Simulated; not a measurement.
Task: Fl, 114 electrons, occupied as [Rn] 5f13 6d10 7s2 7p3 (a chosen configuration; the ground configuration is not known). Calculated with a radial shooting solver on a logarithmic mesh with Libxc functionals: scalar-relativistic Kohn-Sham, PBE, spin-polarised, spherical densities, point nucleus; open shells are filled with parallel spins first (spin-orbit coupling, left out, can overturn this in heavy ions). Some entries of the table are withheld. Estimate them.

orbital  occ.  eigenvalue (eV)  <r> (bohr)  r(max) (bohr)
1s up       1        -203930.7    0.009354       0.004909
1s down     1        -203930.7    0.009354       0.004909
2s up       1        -41941.41     0.03942        0.03273
2s down     1        -41941.39     0.03942        0.03273
2p up       3        -30735.61     0.04060        0.03108
2p down     3        -30735.57     0.04060        0.03108
3s up       1        -11293.30      0.1035        0.09545
3s down     1        -11293.01      0.1035        0.09544
3p up       3        -8320.392      0.1145         0.1054
3p down     3        -8320.049      0.1145         0.1054
3d up       5        -6652.699      0.1060        0.08760
3d down     5        -6652.418      0.1060        0.08760
4s up       1        -3267.175      0.2208         0.2121
4s down     1        -3266.960      0.2208         0.2121
4p up       3        -2309.564      0.2511         0.2406
4p down     3        -2309.395      0.2511         0.2406
4d up       5        -1675.642      0.2595         0.2436
4d down     5        -1675.450      0.2595         0.2436
4f up       7        -1096.350      0.2458         0.2049
4f down     7        -1096.054      0.2458         0.2049
5s up       1        -875.1985      0.4344         0.4219
5s down     1        -874.4391      0.4343         0.4218
5p up       3        -555.7667      0.5076         0.4887
5p down     3        -554.8313      0.5075         0.4886
5d up       5        -322.6948      0.5700         0.5363
5d down     5        -321.7109      0.5700         0.5362
6s up       1        -174.1402      0.8698         0.8256
6s down     1        -173.4412      0.8707         0.8260
5f up       7        -110.0600      0.6651         0.5857
5f down     6        -109.1143      0.6656         0.5856
6p up       3              (1)       1.089          1.006
6p down     3              (2)       1.090          1.007
6d up       5              (3)       1.488          1.265
6d down     5              (4)       1.474          1.265
7s up       1         -18.6775       2.082            (5)
7s down     1         -17.5346       2.052            (6)
7p up       3          -4.7658       3.258          2.684
7p down     0          -3.0481       3.275          2.661

Result: 
(1) 6p up eigenvalue (eV): -84.4166
(2) 6p down eigenvalue (eV): -84.0036
(3) 6d up eigenvalue (eV): -21.6869
(4) 6d down eigenvalue (eV): -21.2084
(5) 7s up r(max) (bohr): 1.829
(6) 7s down r(max) (bohr): 1.810

The run behind this took 0.56 s of wall time on one thread (processor not recorded).
